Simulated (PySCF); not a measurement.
NICS in rings of unrelated molecules.

Definitions: NICS(0) = −σiso at the ring centroid; NICS(1) = −σiso and NICS(1)zz = −σzz at ±1 Å along the ring normal z. Level: GIAO PBE0/pcSseg-1 (PySCF, non-relativistic, gas phase) on the GFN2-xTB geometries, one conformer each. Atom numbers follow the mapped SMILES.

Problem. Order these rings by mean NICS(1)zz, lowest (most negative) first (ppm).
A. ring C2–C3–C4–C9–O10 in `[O:1]=[C:2]1[CH:3]=[C:4]([CH:5]2[CH2:6][CH2:7][CH2:8]2)[CH2:9][O:10]1`
B. ring C3–C4–O5–C6 in `[SiH3:1][SiH2:2][CH:3]1[CH2:4][O:5][CH2:6]1`
C. ring C4–N5–C6–C8–S9 in `[O:1]=[C:2]([O-:3])[c:4]1[n:5][c:6]([F:7])[cH:8][s:9]1` (charge -1)
D. ring C6–C7–C8 in `[F:1][CH:2]([F:3])[CH2:4][O:5][C:6]1=[CH:7][CH2:8]1`
E. ring C3–C4–C5–C6–O10 in `[CH3:1][O:2][c:3]1[cH:4][cH:5][c:6]([CH:7]2[CH2:8][CH2:9]2)[o:10]1`
F. ring C2–C3–S4–C5–P7 in `[CH3:1][c:2]1[cH:3][s:4][c:5]([SiH3:6])[p:7]1`
G. ring Si3–C4–Si5–C6 in `[CH3:1][O:2][SiH:3]1[CH2:4][SiH2:5][CH2:6]1`

Solution. F (-25.6), C (-23.5), E (-20.9), D (-11.6), A (-6.8), B (2.3), G (4.4).

```tsv
SMILES	ring	NICS(0)	NICS(1)	NICS(1)zz	HOMA	rms pucker (Å)	ring atoms with four or more neighbours
Cc1csc([SiH3])p1	5-membered ring with P and S; formal bonds all aromatic	-11.0	-11.3	-25.6	0.70	0.00	0
O=C([O-])c1nc(F)cs1	5-membered ring with N and S; formal bonds all aromatic	-13.0	-10.8	-23.5	0.79	0.00	0
COc1ccc(C2CC2)o1	5-membered ring with O; formal bonds all aromatic	-11.6	-8.9	-20.9	0.36	0.00	0
FC(F)COC1=CC1	3-membered carbocycle; formal bonds 1 double, 2 single	-32.0	-5.7	-11.6	–	0.00	1
O=C1C=C(C2CCC2)CO1	5-membered ring with O; formal bonds 1 double, 4 single	-4.2	-4.4	-6.8	–	0.00	1
[SiH3][SiH2]C1COC1	4-membered ring with O; formal bonds all single	0.7	1.7	2.3	–	0.07	3
CO[SiH]1C[SiH2]C1	4-membered ring with 2 Si; formal bonds all single	0.8	-1.2	4.4	–	0.02	4
```

NICS(0) gives another order. The isotropic NICS(1) gives another order. HOMA uses Krygowski's 1993 parameters; it is left out where a ring has a four-coordinate atom, a triple bond, no multiple bond or a kind of bond without parameters. NICS(1) and NICS(1)zz are means over the two faces.

Timing: 7 timed runs behind this (PBE0/pcSseg-1 NMR shielding; inputs of 10 to 20 atoms) took 19 to 59 s of wall time each (median 44 s), on one thread of Arm Neoverse N1 or Arm Neoverse V1 (where recorded). Some hosts were shared, so the times are rough.
